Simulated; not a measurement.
Q: Ra III, 86 electrons, occupied as [Rn] (the NIST ground configuration). Method: scalar-relativistic Kohn-Sham, PBEsol, spin-polarised, spherical densities, finite nucleus; Fermi nuclear charge, rms radius 5.7211 fm; hard spherical wall at 3.5 bohr; computed with a radial shooting solver on a logarithmic mesh with Libxc functionals. Some entries of the table are withheld. Estimate them.

| orbital | occ. | eigenvalue (eV) | <r^2> (bohr^2) | <1/r> (bohr^-1) |
|---|---|---|---|---|
| 1s | 2 | (1) | (2) | 113.4 |
| 2s | 2 | -19137.56 | 0.004455 | 26.71 |
| 2p | 6 | -16137.51 | 0.003897 | (3) |
| 3s | 2 | -4751.957 | 0.02855 | 9.878 |
| 3p | 6 | -3908.690 | 0.03014 | 8.772 |
| 3d | 10 | -3123.909 | 0.02502 | 8.180 |
| 4s | 2 | -1170.151 | 0.1335 | 4.292 |
| 4p | 6 | -894.0791 | 0.1545 | 3.814 |
| 4d | 10 | -598.4887 | 0.1701 | 3.443 |
| 4f | 14 | -278.9229 | 0.1773 | 3.086 |
| 5s | 2 | -248.7626 | 0.5991 | 1.891 |
| 5p | 6 | -166.2895 | 0.7672 | 1.633 |
| 5d | 10 | (4) | 1.140 | 1.317 |
| 6s | 2 | -42.7267 | 2.966 | 0.7882 |
| 6p | 6 | -23.0683 | 3.819 | 0.6743 |
| 5f | 0 | -1.4422 | (5) | 0.7699 |
| 6d | 0 | 0.9978 | 4.805 | 0.6048 |
| 7s | 0 | 15.1742 | 5.331 | 0.6403 |

A: 
(1) 1s eigenvalue (eV): -104091.8
(2) 1s <r^2> (bohr^2): 0.0002965
(3) 2p <1/r> (bohr^-1): 22.83
(4) 5d eigenvalue (eV): -76.1365
(5) 5f <r^2> (bohr^2): 2.988

Time and hardware: the run behind this needed 0.29 s (wall time) on one thread (processor not recorded).
